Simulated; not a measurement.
Values are calculated unless marked as measured or tabulated.
All-electron atom: Db2+ in [Rn] 5f14 6d2 7s1 (the NIST ground configuration). Level of theory: Dirac Kohn-Sham, PBE, spin-unpolarised, spherical densities, point nucleus; open shells fill j = l - 1/2 first (a radial shooting solver on a logarithmic mesh with Libxc functionals).

Normalised radial functions P(r) = r R(r) (large component), r in bohr:

```
   r/bohr * 7s1/2, o 6d5/2 (the largest magnitude, 0.74, reaches the edge; | marks zero, & curves that meet)
0.0008922                             o*
 0.001039                             o *
 0.001219                             o *
 0.001419                             o *
 0.001665                             o *
 0.001939                             o *
 0.002275                             o *
 0.002648                             o *
 0.003108                             o *
 0.003618                             o *
 0.004246                             o *
 0.004943                             o *
 0.005801                             o *
 0.006753                             o *
 0.007925                             o*
 0.009226                             o*
  0.01083                             &
   0.0126                             &
  0.01467                            *o
  0.01722                           * |o
  0.02004                           * |o
  0.02352                          *  |o
  0.02738                          *  | o
  0.03214                          *  | o
  0.03741                           * |  o
   0.0439                            *|   o
  0.05111                             *    o
  0.05998                             | *  o
  0.06982                             |  *  o
  0.08194                             |   * o
  0.09539                             |   *o
   0.1119                             |  &
   0.1303                             &
   0.1529                          &  |
    0.178                       o*    |
   0.2089                     o *     |
   0.2432                     o   *   |
   0.2854                        o    *
   0.3323                            o|    *
   0.3868                             |   o   *
   0.4539                             |       *o
   0.5285                             |   *       o
   0.6202                          *  |          o
    0.722                    *        |      o
   0.8472                *           o|
   0.9863                 *  o        |
    1.157            o         *      |
    1.347       o                     |*
    1.581   o                         |          *
    1.841  o                          |                  *
     2.16   o                         |                        *
    2.515       o                     |                         *
    2.951           o                 |                       *
    3.436                o            |                  *
    4.032                    o        |            *
    4.694                        o    |       *
    5.508                          o  |   *
    6.412                            o| *
    7.525                             o*
     8.76                             &
```

7s1/2: eigenvalue -20.517 eV, 6 radial nodes at r = 0.0118, 0.0505, 0.131, 0.283, 0.585, 1.32 bohr, <r> = 2.77 bohr, 90 % of the charge inside 3.96 bohr. 6d5/2 (empty): eigenvalue -17.761 eV, 3 radial nodes at r = 0.132, 0.341, 0.834 bohr, <r> = 2.24 bohr, 90 % of the charge inside 3.39 bohr.

The run behind this needed 0.23 s (wall time) on one thread (processor not recorded).
